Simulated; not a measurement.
Someone proposes this structure and relaxes it. SiGeBr2, start arrangement: linear.

```xyz
4

Si     0.0000     0.0000    -1.1775
Ge     0.0000     0.0000     1.1325
Br     0.0000     0.0000    -3.4875
Br     0.0000     0.0000     3.5325
```
Charge 0, spin multiplicity 1.

Method: PBE0-D3(BJ)/def2-TZVP, restricted.

After 5 energy evaluations the energy has fallen by 7.16 kcal/mol and the network of the start is kept, and the end is a linear chain Br–Si–Ge–Br. The end point (C∞v): saddle of order 3, 150i, 54i, 42i cm⁻¹. The lowest imaginary mode moves mainly Si1. The symmetry of the start probably held the run here.
Followed downhill from there, the structure relaxes by a further 30.3 kcal/mol and now the bonds are those of the previous point: a trans-bent chain Br–Si–Ge–Br (now against before: Ge–Si 2.24 against 2.64 Å; Br–Ge 2.31 against 2.37 Å; sorted bond angles differing by up to 60°). The end point (Cs): not proven a minimum (small imaginary modes left: 15i cm⁻¹).

Final geometry:
Distances (Å): Si1–Ge2 2.242, Si1–Br3 2.213, Ge2–Br4 2.308; angles (°): Ge2–Si1–Br3 122.4, Si1–Ge2–Br4 120.0.

Another start of this set ends 30.2 kcal/mol lower at this level (three-dimensional, 5 bonds (2 Br with 2 neighbours, 1 Ge with 3 neighbours, 1 Si with 3 neighbours); Cs). At the first point: This linear structure has bending modes that are not degenerate, as happens for one component of a Π or Δ state; one real determinant describes such a state only in part, and the triplet of the same configuration is expected lower. At the first point: The multiplicity was held at 1; other spin states were not compared, and one may lie lower. Bonds are judged by distance (1.2 times the sum of covalent radii, 1.32 for bridging hydrogen, 1.5 where pieces are held stiffly; atoms across a flat four-ring of two O, N, S or halogen bridges, and doubly bridged s-block atoms, are not joined).
